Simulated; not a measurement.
The numbers below are computed, except where a source is named.
Fractional charge and spin in the 7s shell of oganesson: the spin-up occupation runs from 0 to 1 and the spin-down occupation from 0 to 1; the fullest corner is Og, [Rn] 5f14 6d10 7p6 7s(up 1, down 1). Code: a radial shooting solver on a logarithmic mesh with Libxc functionals. Model: scalar-relativistic Kohn-Sham, LDA (Slater exchange, Perdew-Wang correlation), spin-polarised, spherical densities, finite nucleus; Fermi nuclear charge, rms radius of each element as measured or else 0.836 A^(1/3) + 0.57 fm. Energy (eV) above the fullest corner. The planes named below are the two flat planes that join the four corners, with an edge along up + down = one added electron.

down \ up       0     0.5       1
0          76.136  53.119  32.729
0.5        53.119  32.878  15.162
1          32.729  15.162   0.000

Corners above the fullest one (they belong to Og+ and the next ion): (up 1, down 0) 32.729 eV, (up 0, down 1) 32.729 eV, (up 0, down 0) 76.136 eV. With half an added electron in each spin the energy lies 0.149 eV from the planes, and with half an added electron in spin up alone -1.313 eV. The planes are only a guide here: the flat-plane condition holds for ground states with one frontier orbital, while this shell lies below other occupied shells, so the corners above the fullest one are inner-hole states and not the ground states of those ions.

Timing: 6 timed runs behind this took 0.45 to 0.47 s of wall time each (median 0.45 s), on one thread (processor not recorded).
